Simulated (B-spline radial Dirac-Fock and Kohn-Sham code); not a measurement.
**Atomic SCF run for B²⁺**

ΔSCF core binding energies without Breit or QED terms, calculated with a radial finite-basis atomic code. Keys: rel is the Hamiltonian (dirac, or spin-free x2c and nr, where L3 and M5 stand for the whole 2p and 3d shells), method is hf or an exchange,correlation pair (spin-unpolarised, also for the hole states), nuc the nuclear model, radius_factor scales its radius, rmax is the box in bohr, h the logarithmic mesh step, order the B-spline order, points the quadrature points per cell, c_factor scales the speed of light, and damp, ndamp, maxit and tol steer the iteration. The run stops when the commutator error falls below 10·tol·max(1, Z/10), or the numerical noise floor, and the energy has settled to about 1e-8 Ha; the virial ratio is −V/T.

Input (task.json):

```json
{"items": [{"Z": 5, "q": 2, "cfg": [[1, 0, 2], [2, 0, 1]], "A": 11, "rrms": 2.406, "do": "settings", "holes": ["K", "L3", "M5"],
  "settings": [{"rel": "nr", "method": "hf", "nuc": "fermi", "radius_factor": 1.0, "rmax": 45.0, "h": 0.3, "order": 8, "points": 10, "c_factor": 1.0, "maxit": 60, "damp": 0.5, "ndamp": 3, "tol": 1e-08}]}]}
```

Command: `python xray2_run.py task.json out`

Ground-state iterations:

```
iter   energy (Ha)        error
   1      -22.94503804  4.37e-01
   2      -23.37542725  1.64e-02
   3      -23.37585754  8.09e-03
   4      -23.37595885  4.00e-03
   5      -23.37599065  1.24e-04
   6      -23.37599069  4.12e-06
   7      -23.37599069  2.15e-08
```

The ground state converged in 7 iterations, with total energy -23.37599 Ha, virial ratio 2.00000 and highest orbital energy -37.82 eV. Holes are computed only in closed shells, and unreliable hole states are left out.
